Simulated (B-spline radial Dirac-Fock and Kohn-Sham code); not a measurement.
The computed values come from a radial atomic solver: relaxed Dirac-Fock hole states (ΔSCF) with Breit and QED corrections and a finite nucleus. Free neutral atoms.

Task: Order these X-ray lines by photon energy, lowest first.
A. Tb Lγ2
B. Pa Lβ1
C. Fr Lγ6
D. Cu Kβ1
E. Er Lγ5
F. Po Lβ1

Result: A (8387.5 eV), E (8806.7 eV), D (8902.9 eV), F (13442.7 eV), B (16702.7 eV), C (17839.3 eV).
